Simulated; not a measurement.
Si, configuration [He] 2s2 2p4 3s2 3p2 3d2 (not the ground configuration). Calculated with a radial shooting solver on a logarithmic mesh with Libxc functionals: scalar-relativistic Kohn-Sham, XLYP, spin-polarised, spherical densities, point nucleus; open shells are filled with parallel spins first.

Unscreened Slater integrals over Kohn-Sham orbitals (hartree). They are taken over the spin-up orbitals.

| integral | value |
|---|---|
| F0(3d,3d) | 0.25182 |
| F2(3d,3d) | 0.10784 |
| F4(3d,3d) | 0.065607 |
| F0(3d,3p) | 0.32376 |
| F2(3d,3p) | 0.13594 |
| G1(3d,3p) | 0.16518 |
| G3(3d,3p) | 0.096861 |
| F0(3d,3s) | 0.33463 |
| G2(3d,3s) | 0.11690 |
| F0(3d,2p) | 0.38051 |
| F2(3d,2p) | 0.041866 |
| G1(3d,2p) | 0.023729 |
| G3(3d,2p) | 0.013323 |
| F0(3p,3p) | 0.46243 |
| F2(3p,3p) | 0.23270 |
| F0(3p,3s) | 0.48751 |
| G1(3p,3s) | 0.32337 |
| F0(3p,2p) | 0.63075 |
| F2(3p,2p) | 0.11137 |
| G0(3p,2p) | 0.043794 |
| G2(3p,2p) | 0.044408 |
| F0(3s,3s) | 0.51699 |
| F0(3s,2p) | 0.68712 |
| G1(3s,2p) | 0.052455 |
| F0(2p,2p) | 1.8689 |
| F2(2p,2p) | 0.87122 |

Derived for the open shells (J is the average intra-shell exchange parameter used in DFT+U). 2p: J = F2/5 = 0.1742 hartree; in LS coupling 1D lies 6 F2/25 = 0.2091 hartree above 3P. 3p: J = F2/5 = 0.04654 hartree; in LS coupling 1D lies 6 F2/25 = 0.05585 hartree above 3P. 3d: Racah B = F2/49 - 5 F4/441 = 0.001457 hartree, C = 35 F4/441 = 0.005207 hartree, C/B = 3.57, F4/F2 = 0.608, J = (F2 + F4)/14 = 0.01239 hartree.

The run behind this took 0.17 s of wall time on one thread (processor not recorded).
